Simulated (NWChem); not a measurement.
|  | SMILES | formula | geometry optimised at |
|---|---|---|---|
| A | C1OCC1(F)F | C3H4F2O | B3LYP/6-31G* (spherical d) |
| B | FC1(F)[C@@H](O)C1 | C3H4F2O | B3LYP/6-31G* (spherical d) |
| C | CO[Si](F)(F)F | CH3F3OSi | B3LYP/6-31G* (spherical d) |
| D | C(O)[Si](F)(F)F | CH3F3OSi | B3LYP/6-31G* (spherical d) |

Q: Rank by solvation free energy in water, lowest first, as NWChem gives it at B3LYP/6-31G* with SMD on gas-phase geometries. Flexible species stand in one conformer each, which need not be the lowest.

A: D (-5.0 kcal/mol), B (-3.8 kcal/mol), A (-2.4 kcal/mol), C (-0.2 kcal/mol)
